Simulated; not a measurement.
C6H6N, doublet (typed; the unrestricted solution is spin-contaminated), at a GFN2-xTB geometry. Base run: MP2/STO-3G.

Here is a job for the program.
Input:
```yaml
crystal:
  periodic: [false, false, false]
  atoms:
    - {symbol: N, position_ang: [2.29860263, -0.10269741, -0.43202811]}
    - {symbol: C, position_ang: [0.94730490, -0.07104129, -0.15047653]}
    - {symbol: C, position_ang: [0.15454108, -1.19702592, -0.15877412]}
    - {symbol: C, position_ang: [-1.18662254, -1.21384003, 0.04392116]}
    - {symbol: C, position_ang: [-1.83247905, 0.00333077, 0.27756657]}
    - {symbol: C, position_ang: [-1.08410192, 1.16547363, 0.29608986]}
    - {symbol: C, position_ang: [0.28195560, 1.14034632, 0.08972417]}
    - {symbol: H, position_ang: [2.75252956, -0.99209279, -0.30019751]}
    - {symbol: H, position_ang: [2.83504755, 0.69160033, -0.12177972]}
    - {symbol: H, position_ang: [-1.75091955, -2.13455025, 0.02770138]}
    - {symbol: H, position_ang: [-2.89960850, 0.02395912, 0.44019263]}
    - {symbol: H, position_ang: [-1.57189258, 2.11263484, 0.47896231]}
    - {symbol: H, position_ang: [0.86103691, 2.05386958, 0.11101112]}
basis:
  gaussian:
    orbitals: STO-3G
magnetization: {spin_polarized: true, initial_magnetization: 1}
correlation: {method: mp2}
```

Variants of this job, named by their change:

| change | ΔE vs base (eV) | SCF-reference <S^2> |
|---|---|---|
| base | 0.00 | 1.703 |
| charge = 2; multiplicity = 2 | 17.74 | 2.174 |
| charge = 1; multiplicity = 1 | ___ | 0.000 |
| charge = 1; multiplicity = 3 | 4.69 | 2.742 |
| charge = -1; multiplicity = 1 | 3.75 | 0.000 |
| charge = 0; multiplicity = 4 | ___ | ___ |
| charge = 0; multiplicity = 6 | 9.53 | 8.839 |

**Question.** Fill in the missing entries.

**Answer.** 
- charge = 1; multiplicity = 1, ΔE vs base (eV): 5.47
- charge = 0; multiplicity = 4, ΔE vs base (eV): 4.28
- charge = 0; multiplicity = 4, SCF-reference <S^2>: 4.262

All states are at the same geometry, so the differences are vertical. Another spin state of an ion may lie lower. Anions depend strongly on diffuse functions, and one that lies above the neutral species isn't bound at this level. A row whose <S^2> is well above S(S+1) is a mixture of spin states.
